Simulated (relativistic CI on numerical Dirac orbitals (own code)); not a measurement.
**Cn32+: q coefficients and field-shift factors**

Calculated at this level of theory: Dirac-Coulomb-Breit CI, KLI orbitals optimised for each configuration, derivatives by finite differences, unscaled Slater integrals, QED left out (own radial code, finite nucleus).

Configurations in the expansion (outside the closed core [Xe] 4f14): 5d¹⁰5f6s, 5d¹⁰5f², 5d¹⁰6s², 5d¹⁰5f6p, 5d¹⁰6s6p, 5d⁹5f²6s, 5d¹⁰5f6d, 5d⁹5f³. Levels of other configurations are missing.

With x = (α/α₀)² − 1 an excitation energy changes as ω = ω₀ + qx; K = 2q/ω₀ is the relative enhancement. Terms are leading LS components, so labels can repeat. The field-shift factor is F = δν/δ⟨r²⟩ for the transition from the lowest level.

Lowest level 5d¹⁰5f² ³H4.

| Level | ω₀ (cm⁻¹) | q (cm⁻¹) | F (GHz/fm²) |
| --- | --- | --- | --- |
| 5d¹⁰5f² ³F2 | 18187 | 267.6 | 6.91 |
| 5d¹⁰5f² ³P0 | 67339 | -2783 | 58.1 |
| 5d¹⁰5f² ³H5 | 68245 | 59920 | 42.3 |
| 5d¹⁰5f² ¹G4 | 77766 | 58090 | 46.6 |
| 5d¹⁰5f² ³F3 | 78705 | 59280 | 45.9 |
| 5d¹⁰5f² ¹I6 | 101380 | 65500 | 52.2 |
| 5d¹⁰5f² ³P2 | 104096 | 57490 | 51.3 |
| 5d¹⁰5f² ³P1 | 116754 | 58020 | 56.2 |
| 5d¹⁰5f² ³F4 | 150640 | 119200 | 89 |
| 5d¹⁰5f² ³H6 | 151543 | 112100 | 84.7 |
| 5d¹⁰5f6s ³F°2 | 171722 | -1.68e+06 | 12000 |
| 5d¹⁰5f6s ³F°3 | 177916 | -1.675e+06 | 12000 |
| 5d¹⁰5f² ³P2 | 179086 | 116500 | 96.4 |
| 5d¹⁰5f² ¹S0 | 229461 | 16530 | 718 |
| 5d¹⁰5f6s ³F°4 | 243390 | -1.62e+06 | 12100 |
| 5d¹⁰5f6s ¹F°3 | 254307 | -1.61e+06 | 12000 |
| 5d¹⁰6s² ¹S0 | 366200 | -3.274e+06 | 23500 |
| 5d¹⁰5f6p ³G3 | 582430 | -1.569e+06 | 2880 |
| 5d¹⁰5f6p ³F2 | 595889 | -1.552e+06 | 2850 |
| 5d¹⁰5f6p ³D3 | 659671 | -1.501e+06 | 2910 |
| 5d¹⁰5f6p ³G4 | 666491 | -1.494e+06 | 2890 |
| 5d¹⁰6s6p ³P°0 | 729576 | -3.267e+06 | 14900 |
| 5d¹⁰6s6p ³P°1 | 765124 | -3.253e+06 | 14900 |

At this charge transitions that keep the count of f electrons are usually good to a few per cent. Terms inside the open d or f shell come out 10 to 20 % too wide with unscaled integrals. Levels that differ in their count of f electrons can be misplaced by several ten thousand cm⁻¹, since the correlation energy of f electrons is missing or only estimated; rates across such gaps can be off by orders of magnitude.

(1) Which transition from the lowest level has the largest |K|?

Answers

(1) 5d¹⁰5f6s ³F°2 at 171722 cm⁻¹, K = -19.6.
